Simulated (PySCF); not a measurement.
# Field gradients at the hydrogen positions

CH10BNOSi2.
Structure used (PBE0-D3(BJ)/def2-SVP), in Å, numbered top down from 1:
```xyz
16
CH10BNOSi2 angstrom
C      2.861   -0.016   -0.027
O      1.503    0.288    0.129
B      0.498   -0.565   -0.203
N     -0.835   -0.100   -0.002
Si    -2.241   -1.083   -0.378
Si    -1.006    1.538    0.645
H      3.008   -1.041   -0.407
H      3.376    0.080    0.942
H      3.323    0.692   -0.733
H      0.742   -1.667   -0.649
H     -3.082   -0.430   -1.427
H     -1.776   -2.411   -0.872
H     -3.092   -1.272    0.836
H     -2.478    1.784    0.760
H     -0.392    1.665    1.997
H     -0.423    2.557   -0.274
```

Level: PBE0/pcSseg-1 (PySCF, non-relativistic); Q(2H) = 0.00286 b; rigid geometry, the same for H and D, with no vibrational averaging.

Question: Rank these positions by the coupling χzz of a deuteron there, largest first.
A. H15 (Si–H hydrogen)
B. H10 (B–H hydrogen)
C. H7 (methyl hydrogen)
D. H14 (Si–H hydrogen)

Answer: C (186 kHz), B (130 kHz), A (95 kHz), D (91 kHz).

Q: Tabulate Vzz, the asymmetry η and χzz = 234.96 MHz × Q × Vzz for every hydrogen position.

A: 
```
atom  bonded to  bond length (Å)  Vzz (au)     η  χzz (kHz)
  H7         C1            1.103    0.2768  0.10        186
  H8         C1            1.101    0.2821  0.08        190
  H9         C1            1.102    0.2815  0.08        189
 H10         B3            1.214    0.1934  0.03        130
 H11        Si5            1.495    0.1378  0.04         93
 H12        Si5            1.491    0.1404  0.04         94
 H13        Si5            1.495    0.1380  0.04         93
 H14        Si6            1.496    0.1358  0.07         91
 H15        Si6            1.491    0.1418  0.04         95
 H16        Si6            1.491    0.1417  0.04         95
```

Q: Average by the element that carries the hydrogen.

A: on C: 188 kHz over 3 positions, mean bond length 1.102 Å; on B: 130 kHz over 1 position, mean bond length 1.214 Å; on Si: 94 kHz over 6 positions, mean bond length 1.493 Å.

Q: A static deuteron (I = 1) shows a doublet split by (3/2)χ, (3/4)χ(1 + η) and (3/4)χ(1 − η) with the field along z, y and x of the gradient. What are these for H14?

A: With |χ| = 91.2 kHz and η = 0.071: 137, 73 and 64 kHz, to first order and without motion.

Isolated species at its PBE0-D3(BJ)/def2-SVP geometry (one conformer only). With so small a basis the couplings can be 20 % off.

The PBE0/pcSseg-1 NMR shielding run behind this (16 atoms in its input) needed 24 s on one thread (processor not recorded).
